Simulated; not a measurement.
**Nudged elastic band run: CH₄BClN₂O₂**

Input file:

```yaml
crystal:
  periodic: [false, false, false]
  atoms:
    - { symbol: "N", position_ang: [0.604445, -1.315339, 0.173433] }
    - { symbol: C, position_ang: [0.173062, -0.4622, 1.017093] }
    - { symbol: O, position_ang: [0.153031, -0.540626, 2.369186] }
    - { symbol: O, position_ang: [-0.360947, 0.718272, 0.678779] }
    - { symbol: B, position_ang: [-0.529259, 1.205684, -0.617842] }
    - { symbol: "N", position_ang: [-0.165763, 0.530192, -1.77184] }
    - { symbol: Cl, position_ang: [-1.276708, 2.828899, -0.695588] }
    - { symbol: H, position_ang: [0.975806, -2.154017, 0.617787] }
    - { symbol: H, position_ang: [0.535692, -1.389567, 2.640213] }
    - { symbol: H, position_ang: [-0.300293, 0.911241, -2.696072] }
    - { symbol: H, position_ang: [0.256335, -0.389539, -1.69465] }
basis:
  gaussian: { orbitals: "6-31G*" }
hamiltonian:
  xc: b3lyp
neb:
  order_check: false
  images: 7
  f_tol: 0.03
  max_iterations: 54
  final_atoms:
    - { symbol: "N", position_ang: [-0.18304675, -0.85576341, 2.33041402] }
    - { symbol: C, position_ang: [0.04807263, -0.48906561, 1.14167119] }
    - { symbol: O, position_ang: [0.85709884, -1.08380247, 0.20424588] }
    - { symbol: O, position_ang: [-0.52603646, 0.62726862, 0.66983302] }
    - { symbol: B, position_ang: [-0.57843076, 1.16290672, -0.60537263] }
    - { symbol: "N", position_ang: [-0.03122247, 0.6185556, -1.76510036] }
    - { symbol: Cl, position_ang: [-1.47142215, 2.71140965, -0.71048599] }
    - { symbol: H, position_ang: [0.31857039, -1.7091586, 2.57669038] }
    - { symbol: H, position_ang: [1.24884286, -1.8809334, 0.59489737] }
    - { symbol: H, position_ang: [-0.12498274, 1.07593945, -2.65952745] }
    - { symbol: H, position_ang: [0.50795762, -0.23435655, -1.75676643] }
  initial_path:
    images:
      - { positions_ang: [[0.604445, -1.315339, 0.173433], [0.173062, -0.4622, 1.017093], [0.153031, -0.540626, 2.369186], [-0.360947, 0.718272, 0.678779], [-0.529259, 1.205684, -0.617842], [-0.165763, 0.530192, -1.77184], [-1.276708, 2.828899, -0.695588], [0.975806, -2.154017, 0.617787], [0.535692, -1.389567, 2.640213], [-0.300293, 0.911241, -2.696072], [0.256335, -0.389539, -1.69465]] }
      - { positions_ang: [[0.89982964, -1.19882548, 0.41388311], [0.26175189, -0.4443926, 1.03213373], [-0.00868678, -0.70375678, 2.16347599], [-0.21381687, 0.75966875, 0.66916819], [-0.47304051, 1.22459793, -0.6419665], [-0.27815896, 0.46065625, -1.76776308], [-1.15429708, 2.87927667, -0.77032374], [1.23999206, -2.04643708, 0.84054537], [0.31875515, -1.57219486, 2.47653862], [-0.30424374, 0.84040705, -2.68586722], [-0.2226838, -0.25599987, -1.70932547]] }
      - { positions_ang: [[1.19521429, -1.08231195, 0.65433321], [0.35044178, -0.42658519, 1.04717446], [-0.17040457, -0.86688755, 1.95776599], [-0.06668674, 0.80106551, 0.65955739], [-0.41682202, 1.24351186, -0.66609101], [-0.39055492, 0.3911205, -1.76368615], [-1.03188617, 2.92965434, -0.84505948], [1.50417812, -1.93885715, 1.06330373], [0.1018183, -1.75482272, 2.31286424], [-0.30819447, 0.76957309, -2.67566244], [-0.7017026, -0.12246073, -1.72400095]] }
      - { positions_ang: [[1.49059893, -0.96579843, 0.89478332], [0.43913167, -0.40877779, 1.06221519], [-0.33212235, -1.03001833, 1.75205598], [0.08044339, 0.84246226, 0.64994658], [-0.36060353, 1.2624258, -0.69021551], [-0.50295087, 0.32158475, -1.75960923], [-0.90947525, 2.98003201, -0.91979522], [1.76836418, -1.83127723, 1.2860621], [-0.11511855, -1.93745058, 2.14918985], [-0.31214521, 0.69873914, -2.66545766], [-1.1807214, 0.0110784, -1.73867642]] }
      - { positions_ang: [[1.78598358, -0.8492849, 1.13523342], [0.52782155, -0.39097039, 1.07725592], [-0.49384014, -1.19314911, 1.54634598], [0.22757352, 0.88385901, 0.64033578], [-0.30438504, 1.28133973, -0.71434001], [-0.61534683, 0.252049, -1.7555323], [-0.78706433, 3.03040968, -0.99453096], [2.03255024, -1.72369731, 1.50882047], [-0.3320554, -2.12007844, 1.98551547], [-0.31609594, 0.62790519, -2.65525288], [-1.6597402, 0.14461753, -1.75335189]] }
      - { positions_ang: [[1.29372599, -0.85090453, 1.43402857], [0.40788432, -0.41549419, 1.09335974], [-0.15610539, -1.16581245, 1.21082095], [0.03917103, 0.81971141, 0.64771009], [-0.37289647, 1.25173148, -0.68709817], [-0.46931574, 0.34367565, -1.75792432], [-0.95815379, 2.95065967, -0.92351972], [1.60405527, -1.72006263, 1.77578794], [0.06316916, -2.06029218, 1.63786095], [-0.26831764, 0.73991375, -2.65632152], [-1.11781574, 0.04987401, -1.75420553]] }
      - { positions_ang: [[0.80146841, -0.85252416, 1.73282372], [0.28794709, -0.440018, 1.10946355], [0.18162935, -1.13847579, 0.87529593], [-0.14923147, 0.75556382, 0.6550844], [-0.4414079, 1.22212322, -0.65985632], [-0.32328465, 0.4353023, -1.76031633], [-1.12924324, 2.87090967, -0.85250847], [1.17556031, -1.71642796, 2.04275542], [0.45839373, -2.00050592, 1.29020642], [-0.22053934, 0.85192232, -2.65739016], [-0.57589129, -0.04486951, -1.75505916]] }
      - { positions_ang: [[0.30921083, -0.85414378, 2.03161887], [0.16800986, -0.4645418, 1.12556737], [0.51936409, -1.11113913, 0.53977091], [-0.33763396, 0.69141622, 0.66245871], [-0.50991933, 1.19251497, -0.63261448], [-0.17725356, 0.52692895, -1.76270834], [-1.30033269, 2.79115966, -0.78149723], [0.74706535, -1.71279328, 2.3097229], [0.85361829, -1.94071966, 0.94255189], [-0.17276104, 0.96393088, -2.65845881], [-0.03396683, -0.13961303, -1.7559128]] }
      - { positions_ang: [[-0.18304675, -0.85576341, 2.33041402], [0.04807263, -0.48906561, 1.14167119], [0.85709884, -1.08380247, 0.20424588], [-0.52603646, 0.62726862, 0.66983302], [-0.57843076, 1.16290672, -0.60537263], [-0.03122247, 0.6185556, -1.76510036], [-1.47142215, 2.71140965, -0.71048599], [0.31857039, -1.7091586, 2.57669038], [1.24884286, -1.8809334, 0.59489737], [-0.12498274, 1.07593945, -2.65952745], [0.50795762, -0.23435655, -1.75676643]] }
```

Command:

```bash
$ dft run input.yaml --threads 2 --pin off --max-ram 3072MiB --backend cpu --events-out ev --progress --plain --runs-dir out
```

Output, in part (warnings, iteration lines):

```
NEB end point (image 0): max|allowed force component| = 4.048e-3 eV/Å (the criterion of neb.relax_end_points is 1.000e-2)
NEB end point (image 8): max|allowed force component| = 1.109e-2 eV/Å (the criterion of neb.relax_end_points is 1.000e-2)
NEB iter   1: max|band force component| = 2.559e2 eV/Å  barrier→ = 87.6266 eV  barrier← = 87.3815 eV  Δτ_max = 0.2000 Å  (321 SCF iters)
NEB iter   2: max|band force component| = 8.328e1 eV/Å  barrier→ = 34.7369 eV  barrier← = 34.4917 eV  Δτ_max = 0.2000 Å  (252 SCF iters)
NEB iter   3: max|band force component| = 4.322e1 eV/Å  barrier→ = 19.8269 eV  barrier← = 19.5818 eV  Δτ_max = 0.2000 Å  (227 SCF iters)
NEB iter   4: max|band force component| = 1.623e1 eV/Å  barrier→ = 10.4504 eV  barrier← = 10.2053 eV  Δτ_max = 0.2000 Å  (234 SCF iters)
NEB iter   5: max|band force component| = 6.108e0 eV/Å  barrier→ = 7.0871 eV  barrier← = 6.8420 eV  Δτ_max = 0.1976 Å  (227 SCF iters)
NEB iter   6: max|band force component| = 4.220e0 eV/Å  barrier→ = 5.5676 eV  barrier← = 5.3225 eV  Δτ_max = 0.2000 Å  (219 SCF iters)
NEB iter   7: max|band force component| = 3.031e0 eV/Å  barrier→ = 5.1215 eV  barrier← = 4.8764 eV  Δτ_max = 0.1636 Å  (215 SCF iters)
NEB iter   8: max|band force component| = 2.602e0 eV/Å  barrier→ = 4.9776 eV  barrier← = 4.7325 eV  Δτ_max = 0.2000 Å  (223 SCF iters)
NEB iter   9: max|band force component| = 2.866e0 eV/Å  barrier→ = 5.1017 eV  barrier← = 4.8565 eV  Δτ_max = 0.1621 Å  (223 SCF iters)
NEB iter  10: max|band force component| = 1.625e0 eV/Å  barrier→ = 4.7681 eV  barrier← = 4.5230 eV  Δτ_max = 0.1398 Å  (222 SCF iters)
NEB iter  11: max|band force component| = 8.572e-1 eV/Å  barrier→ = 4.7234 eV  barrier← = 4.4783 eV  Δτ_max = 0.1993 Å  (219 SCF iters)
NEB iter  12: max|band force component| = 2.160e0 eV/Å  barrier→ = 4.7451 eV  barrier← = 4.5000 eV  Δτ_max = 0.0958 Å  (226 SCF iters)
NEB iter  13: max|band force component| = 7.582e-1 eV/Å  barrier→ = 4.6279 eV  barrier← = 4.3828 eV  Δτ_max = 0.2000 Å  (226 SCF iters)
NEB iter  14: max|band force component| = 1.473e0 eV/Å  barrier→ = 4.6396 eV  barrier← = 4.3945 eV  Δτ_max = 0.1025 Å  (228 SCF iters)
NEB iter  15: max|band force component| = 7.532e-1 eV/Å  barrier→ = 4.5243 eV  barrier← = 4.2792 eV  Δτ_max = 0.1037 Å  (220 SCF iters)
NEB iter  16: max|band force component| = 1.263e0 eV/Å  barrier→ = 4.5210 eV  barrier← = 4.2759 eV  Δτ_max = 0.0500 Å  (217 SCF iters)
NEB iter  17: max|band force component| = 9.257e-1 eV/Å  barrier→ = 4.4736 eV  barrier← = 4.2285 eV  Δτ_max = 0.0502 Å  (216 SCF iters)
NEB iter  18: max|band force component| = 7.353e-1 eV/Å  barrier→ = 4.4570 eV  barrier← = 4.2118 eV  CI = image 6  Δτ_max = 0.1016 Å  (218 SCF iters)
NEB iter  19: max|band force component| = 9.246e-1 eV/Å  barrier→ = 4.3906 eV  barrier← = 4.1455 eV  CI = image 6  Δτ_max = 0.0989 Å  (201 SCF iters)
NEB iter  20: max|band force component| = 1.674e0 eV/Å  barrier→ = 4.4472 eV  barrier← = 4.2021 eV  CI = image 6  Δτ_max = 0.0499 Å  (218 SCF iters)
NEB iter  21: max|band force component| = 1.580e0 eV/Å  barrier→ = 4.4876 eV  barrier← = 4.2425 eV  CI = image 6  Δτ_max = 0.0992 Å  (215 SCF iters)
NEB iter  22: max|band force component| = 1.663e0 eV/Å  barrier→ = 4.4721 eV  barrier← = 4.2270 eV  CI = image 6  Δτ_max = 0.1959 Å  (213 SCF iters)
NEB iter  23: max|band force component| = 1.325e0 eV/Å  barrier→ = 4.4109 eV  barrier← = 4.1658 eV  CI = image 6  Δτ_max = 0.1933 Å  (213 SCF iters)
NEB iter  24: max|band force component| = 8.253e-1 eV/Å  barrier→ = 4.3949 eV  barrier← = 4.1498 eV  CI = image 6  Δτ_max = 0.1861 Å  (216 SCF iters)
NEB iter  25: max|band force component| = 2.471e0 eV/Å  barrier→ = 4.3719 eV  barrier← = 4.1267 eV  CI = image 6  Δτ_max = 0.1011 Å  (221 SCF iters)
NEB iter  26: max|band force component| = 3.248e0 eV/Å  barrier→ = 4.3558 eV  barrier← = 4.1107 eV  CI = image 6  Δτ_max = 0.1002 Å  (207 SCF iters)
NEB iter  27: max|band force component| = 3.507e0 eV/Å  barrier→ = 4.3440 eV  barrier← = 4.0988 eV  CI = image 6  Δτ_max = 0.1941 Å  (204 SCF iters)
NEB iter  28: max|band force component| = 3.842e0 eV/Å  barrier→ = 4.3392 eV  barrier← = 4.0941 eV  CI = image 6  Δτ_max = 0.0990 Å  (215 SCF iters)
NEB iter  29: max|band force component| = 1.949e0 eV/Å  barrier→ = 4.3185 eV  barrier← = 4.0734 eV  CI = image 6  Δτ_max = 0.1984 Å  (208 SCF iters)
NEB iter  30: max|band force component| = 1.820e0 eV/Å  barrier→ = 4.2742 eV  barrier← = 4.0290 eV  CI = image 6  Δτ_max = 0.1985 Å  (231 SCF iters)
NEB iter  31: max|band force component| = 2.522e0 eV/Å  barrier→ = 4.2548 eV  barrier← = 4.0097 eV  CI = image 6  Δτ_max = 0.1937 Å  (224 SCF iters)
NEB iter  32: max|band force component| = 3.530e0 eV/Å  barrier→ = 4.2446 eV  barrier← = 3.9994 eV  CI = image 6  Δτ_max = 0.1999 Å  (218 SCF iters)
NEB iter  33: max|band force component| = 3.626e0 eV/Å  barrier→ = 4.2133 eV  barrier← = 3.9681 eV  CI = image 6  Δτ_max = 0.1998 Å  (223 SCF iters)
NEB iter  34: max|band force component| = 3.395e0 eV/Å  barrier→ = 5.3757 eV  barrier← = 5.1305 eV  CI = image 5  Δτ_max = 0.1006 Å  (229 SCF iters)
NEB iter  35: max|band force component| = 2.768e0 eV/Å  barrier→ = 4.9028 eV  barrier← = 4.6577 eV  CI = image 5  Δτ_max = 0.0997 Å  (216 SCF iters)
NEB iter  36: max|band force component| = 2.677e0 eV/Å  barrier→ = 4.4299 eV  barrier← = 4.1848 eV  CI = image 5  Δτ_max = 0.1999 Å  (219 SCF iters)
NEB iter  37: max|band force component| = 2.227e0 eV/Å  barrier→ = 4.1219 eV  barrier← = 3.8767 eV  CI = image 5  Δτ_max = 0.2000 Å  (224 SCF iters)
NEB iter  38: max|band force component| = 1.966e0 eV/Å  barrier→ = 4.0190 eV  barrier← = 3.7739 eV  CI = image 5  Δτ_max = 0.1977 Å  (223 SCF iters)
NEB iter  39: max|band force component| = 2.466e0 eV/Å  barrier→ = 4.6894 eV  barrier← = 4.4442 eV  CI = image 5  Δτ_max = 0.0996 Å  (222 SCF iters)
NEB iter  40: max|band force component| = 2.167e0 eV/Å  barrier→ = 4.6274 eV  barrier← = 4.3823 eV  CI = image 5  Δτ_max = 0.1980 Å  (218 SCF iters)
NEB iter  41: max|band force component| = 1.799e0 eV/Å  barrier→ = 4.5093 eV  barrier← = 4.2642 eV  CI = image 5  Δτ_max = 0.1985 Å  (227 SCF iters)
NEB iter  42: max|band force component| = 1.513e0 eV/Å  barrier→ = 4.4021 eV  barrier← = 4.1570 eV  CI = image 5  Δτ_max = 0.1994 Å  (218 SCF iters)
NEB iter  43: max|band force component| = 1.028e0 eV/Å  barrier→ = 4.3563 eV  barrier← = 4.1112 eV  CI = image 5  Δτ_max = 0.1919 Å  (213 SCF iters)
NEB iter  44: max|band force component| = 7.438e-1 eV/Å  barrier→ = 4.3279 eV  barrier← = 4.0827 eV  CI = image 5  Δτ_max = 0.1733 Å  (219 SCF iters)
NEB iter  45: max|band force component| = 5.786e-1 eV/Å  barrier→ = 4.3319 eV  barrier← = 4.0868 eV  CI = image 5  Δτ_max = 0.1994 Å  (216 SCF iters)
NEB iter  46: max|band force component| = 5.195e-1 eV/Å  barrier→ = 4.3271 eV  barrier← = 4.0820 eV  CI = image 5  Δτ_max = 0.1006 Å  (216 SCF iters)
NEB iter  47: max|band force component| = 3.077e-1 eV/Å  barrier→ = 4.3246 eV  barrier← = 4.0794 eV  CI = image 5  Δτ_max = 0.0995 Å  (214 SCF iters)
NEB iter  48: max|band force component| = 3.548e-1 eV/Å  barrier→ = 4.3230 eV  barrier← = 4.0779 eV  CI = image 5  Δτ_max = 0.0499 Å  (200 SCF iters)
NEB iter  49: max|band force component| = 2.452e-1 eV/Å  barrier→ = 4.3221 eV  barrier← = 4.0770 eV  CI = image 5  Δτ_max = 0.0500 Å  (214 SCF iters)
NEB iter  50: max|band force component| = 5.091e-1 eV/Å  barrier→ = 4.3218 eV  barrier← = 4.0767 eV  CI = image 5  Δτ_max = 0.0255 Å  (202 SCF iters)
NEB iter  51: max|band force component| = 1.855e-1 eV/Å  barrier→ = 4.3222 eV  barrier← = 4.0770 eV  CI = image 5  Δτ_max = 0.0500 Å  (207 SCF iters)
NEB iter  52: max|band force component| = 2.337e-1 eV/Å  barrier→ = 4.3216 eV  barrier← = 4.0765 eV  CI = image 5  Δτ_max = 0.0249 Å  (213 SCF iters)
NEB iter  53: max|band force component| = 1.425e-1 eV/Å  barrier→ = 4.3215 eV  barrier← = 4.0764 eV  CI = image 5  Δτ_max = 0.0249 Å  (199 SCF iters)
NEB iter  54: max|band force component| = 8.914e-2 eV/Å  barrier→ = 4.3215 eV  barrier← = 4.0764 eV  CI = image 5  Δτ_max = 0.0249 Å  (195 SCF iters)
Error: NEB band did not converge after 54 iterations: max|band force component| = 8.91e-2 eV/Å (threshold 3.0e-2); raise `neb.max_iterations` in a new run, which can start from the last band evaluated (`neb.initial_path`, with `crystal.atoms` and `neb.final_atoms` set to its first and last images), …
```

The run ended unconverged. The band didn't meet its force threshold, so its energies are provisional: the largest band force was still 0.09 eV/Å, and over the last iterations the top stayed at 4.32 eV. Neighbouring images lie up to 3.3 Å apart, so the band is torn or far too coarse.

Final band (atoms are numbered from 1 in the order of the input):

```
image  path coordinate (Å)  energy (kJ/mol)  dihedral N1–C2–O4–B5 (°)
    0                 0.00              0.0                         0
    1                 1.66             15.2                        50
    2                 3.33             30.0                       108
    3                 4.99             25.1                       164
    4                 6.66             98.5                       102
    5                 8.32            417.0                       106
    6                11.55            288.2                        67
    7                14.80             26.4                        22
    8                18.05             23.7                      -171
```

Run time: 24 min on 2 threads of Arm Neoverse V1, on a shared host, peak memory 0.31 GiB.
